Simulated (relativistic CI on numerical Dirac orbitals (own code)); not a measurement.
## Electric-dipole lines of Md I

Calculated at this level of theory: Dirac-Coulomb-Breit CI, orbitals from a KLI potential per configuration, model QED, valence Slater integrals scaled by 0.85, P86 correlation estimate, and configurations built on the next ion tied to the tabulated ionisation energy (semi-empirical) (own radial code, finite nucleus).

Configurations in the expansion (outside the closed core [Rn]): 5f13.7s2, 5f13.7s.7d, 5f13.7s.8s, 5f13.7s.8p, 5f13.7s.7p, 5f13.7s.8d, 5f13.7s.9s, 5f13.7s.7f, 5f13.7s.8f, 5f13.7p2, 5f13.6d2, 5f14.7s, 5f13.7s.6d, 5f14.7p, 5f13.6d.7p, 5f13.7s.6f, 5f14.6d, 5f12.7s2.6d, 5f13.7s.9p, 5f13.7s.5g, 5f12.7s2.7p, 5f14.7d, 5f13.7d2, 5f12.7s2.8p. Levels of other configurations are missing.

| λ vac (Å) | Lower | Upper | A (s⁻¹) | log gf | S velocity/length |
| --- | --- | --- | --- | --- | --- |
| 3442.4 | 5f13.7s2 2F°_5/2 [2] | 5f13.7s.6f 2P_3/2 [164] | 2.75e+07 | -0.71 | 0.70 |
| 3511.7 | 5f13.7s.7p 2G_7/2 [4] | 5f13.7s.8d 2H°_9/2 [239] | 1.17e+07 | -0.66 | 1.03 |
| 3560.6 | 5f13.7s2 2F°_5/2 [2] | 5f13.7s.7p 2G_7/2 [147] | 1.39e+08 | 0.33 | 0.72 |
| 3566.7 | 5f13.7s.7p 2G_7/2 [4] | 5f13.7s.8d 4D°_7/2 [225] | 1.70e+07 | -0.59 | 1.11 |
| 3612.2 | 5f13.7s.7p 4D_7/2 [3] | 5f13.7s.6d 2G°_9/2 [186] | 1.91e+07 | -0.43 | 1.12 |
| 3616.2 | 5f13.7s.7p 4G_9/2 [5] | 5f13.7s.8d 4H°_11/2 [224] | 1.87e+07 | -0.36 | 0.84 |
| 3633.6 | 5f13.7s2 2F°_7/2 [1] | 5f13.7s.7p 2F_7/2 [27] | 9.57e+07 | 0.18 | 0.77 |
| 3687.7 | 5f13.7s2 2F°_5/2 [2] | 5f13.7s.7p 2G_7/2 [129] | 6.46e+07 | 0.02 | 0.75 |
| 3692.2 | 5f13.7s2 2F°_7/2 [1] | 5f13.7s.7p 2D_5/2 [23] | 2.67e+08 | 0.52 | 0.70 |
| 3710.1 | 5f13.7s2 2F°_5/2 [2] | 5f13.7s.7p 2F_5/2 [127] | 8.58e+07 | 0.03 | 0.70 |
| 3713.7 | 5f13.7s2 2F°_5/2 [2] | 5f13.7s.7p 2D_3/2 [126] | 2.21e+08 | 0.26 | 0.71 |
| 3768.4 | 5f13.7s2 2F°_7/2 [1] | 5f13.7s.7p 2G_9/2 [20] | 1.79e+08 | 0.58 | 0.71 |
| 3769.5 | 5f13.7s2 2F°_5/2 [2] | 5f13.7s.7p 2F_5/2 [115] | 8.62e+07 | 0.04 | 0.78 |
| 3865.5 | 5f13.7s2 2F°_7/2 [1] | 5f13.7s.7p 2F_7/2 [18] | 8.79e+07 | 0.20 | 0.74 |
| 3868.5 | 5f13.7s.7p 4D_7/2 [3] | 5f13.7s.9s 4F°_9/2 [140] | 1.37e+07 | -0.51 | 0.69 |
| 3903.0 | 5f13.7s2 2F°_5/2 [2] | 5f13.7s.8p 2F_7/2 [105] | 1.28e+07 | -0.63 | 0.62 |
| 3948.6 | 5f13.7s.7p 2G_7/2 [4] | 5f13.7s.9s 2F°_5/2 [150] | 1.86e+07 | -0.58 | 0.58 |
| 3961.3 | 5f13.7s2 2F°_5/2 [2] | 5f13.7s.8p 2F_7/2 [100] | 8.49e+06 | -0.80 | 0.65 |
| 4053.2 | 5f13.7s.7p 4G_9/2 [5] | 5f13.7s.9s 4F°_7/2 [145] | 2.75e+07 | -0.27 | 0.67 |
| 4091.6 | 5f13.7s.7p 4D_7/2 [3] | 5f13.7s.7d 4G°_9/2 [112] | 1.32e+07 | -0.48 | 0.54 |
| 4092.0 | 5f13.7s.7p 2G_7/2 [4] | 5f13.7s.7d 2F°_7/2 [133] | 4.56e+07 | -0.04 | 0.67 |
| 4104.2 | 5f13.7s.7p 4D_7/2 [3] | 5f13.7s.7d 4D°_7/2 [110] | 1.45e+07 | -0.53 | 0.65 |
| 4129.2 | 5f13.7s.7p 4G_9/2 [5] | 5f13.7s.7d 2F°_7/2 [136] | 2.79e+07 | -0.24 | 0.83 |
| 4153.4 | 5f13.7s.7p 4G_9/2 [5] | 5f13.7s.7d 2F°_7/2 [133] | 5.65e+07 | 0.07 | 0.96 |
| 4179.8 | 5f13.7s.7p 4D_7/2 [3] | 5f13.7s.7d 4P°_5/2 [106] | 2.98e+07 | -0.33 | 0.54 |
| 4197.9 | 5f13.7s.7p 4D_5/2 [6] | 5f13.7s.7d 2F°_7/2 [136] | 2.26e+07 | -0.32 | 0.79 |
| 4223.0 | 5f13.7s.7p 4D_5/2 [6] | 5f13.7s.7d 2F°_7/2 [133] | 3.16e+07 | -0.17 | 0.99 |
| 4232.8 | 5f13.7s.7p 2G_7/2 [4] | 5f13.7s.7d 2H°_9/2 [117] | 2.02e+07 | -0.27 | 0.62 |
| 4240.7 | 5f13.7s.7p 4D_5/2 [6] | 5f13.7s.7d 2G°_7/2 [131] | 1.73e+07 | -0.43 | 0.65 |
| 4337.4 | 5f13.7s.7p 4G_9/2 [5] | 5f13.7s.7d 4G°_9/2 [112] | 1.20e+07 | -0.47 | 0.60 |
| 4367.6 | 5f13.7s.7p 4G_9/2 [5] | 5f13.7s.7d 4H°_11/2 [109] | 3.42e+07 | 0.07 | 0.53 |
| 4651.3 | 5f13.7s.6d 4H°_13/2 [21] | 5f13.7s.7f 4I_15/2 [277] | 1.80e+08 | 0.97 | 0.51 |
| 5149.7 | 5f13.7s2 2F°_5/2 [2] | 5f13.7s.7p 4G_7/2 [69] | 5.13e+06 | -0.79 | 0.86 |
| 5184.5 | 5f13.7s2 2F°_7/2 [1] | 5f13.7s.7p 4G_9/2 [5] | 5.97e+06 | -0.62 | 0.83 |
| 5486.9 | 5f13.7s.6d 2H°_9/2 [26] | 5f13.7s.6f 2I_11/2 [192] | 3.53e+07 | 0.28 | 0.94 |
| 5875.3 | 5f13.7s.7p 4D_7/2 [3] | 5f13.7s.8s 2F°_5/2 [67] | 7.89e+06 | -0.61 | 0.52 |
| 5967.8 | 5f13.7s.7p 4D_7/2 [3] | 5f13.7s.8s 4F°_7/2 [66] | 6.67e+06 | -0.54 | 0.54 |
| 6064.3 | 5f13.7s.7p 4D_7/2 [3] | 5f13.7s.8s 4F°_9/2 [65] | 3.07e+07 | 0.23 | 0.51 |
| 6355.9 | 5f13.7s.7p 2G_7/2 [4] | 5f13.7s.8s 4F°_7/2 [66] | 5.59e+06 | -0.57 | 0.53 |
| 8585.4 | 5f13.7s.7p 4D_7/2 [3] | 5f13.7s.6d 2G°_7/2 [40] | 4.16e+06 | -0.43 | 0.61 |
| 9173.9 | 5f13.7s.7p 4D_7/2 [3] | 5f13.7s.6d 4F°_7/2 [34] | 2.61e+06 | -0.58 | 0.64 |
| 9412.3 | 5f13.7s.7p 2G_7/2 [4] | 5f13.7s.6d 2G°_7/2 [40] | 3.87e+06 | -0.39 | 0.76 |
| 9626.5 | 5f13.7s.7p 4G_9/2 [5] | 5f13.7s.6d 4G°_9/2 [42] | 2.80e+06 | -0.41 | 0.75 |
| 9735.6 | 5f13.7s.7p 4D_7/2 [3] | 5f13.7s.6d 4D°_5/2 [29] | 3.45e+06 | -0.53 | 0.81 |
| 9996.7 | 5f13.7s.7p 4D_7/2 [3] | 5f13.7s.6d 4D°_7/2 [28] | 5.33e+06 | -0.19 | 0.80 |

Terms are leading LS components. Brackets give the number of a level in order of energy, since labels repeat. The list gives strong lines, with weight on those to low levels, without configurations that were not tied to measured data, among the lowest 300 of 969 levels, so that lines to higher ones, which can be the strongest, are missing, and without lines across small gaps between configurations, and without 23 lines that miss the measured interval by over 3.5 %, start from a term whose rates miss tabulated ones by over 60 %, have gauges far apart or, lacking measured levels, span too small a gap for the errors found; lines with a level outside our table were not tested and can miss by more. Levels whose partners in the same complex of configurations lie outside the list can be far off, and so can their lines. Rates are taken at the computed energies, electric ones in the length gauge. A velocity-to-length ratio far from 1 marks an uncertain rate.

Configurations that consist of the next ion and one excited electron were tied to the tabulated ionisation energy; Rydberg ones are usually within 1,000 to 3,000 cm⁻¹ and the lowest ones within about 6,000 (9,000 in d shells), while levels on excited terms of the next ion carry the error of that term, and the other configurations can be misplaced by 10,000 cm⁻¹ or more. Rates follow the energies as ν³ (E1, M1) or ν⁵ (E2), so rates, branching and lifetimes can be off by large factors. The fine structure of a lone outer electron comes out too small, for d and f at times inverted, and misplaced configurations move strength between like terms.

LS names give the leading component of a level, which can be under half, so a name can repeat, a term be missing and a line seem to break the LS rules.

Time and hardware: the calculation behind this took 16 s of wall time on one thread (processor not recorded).
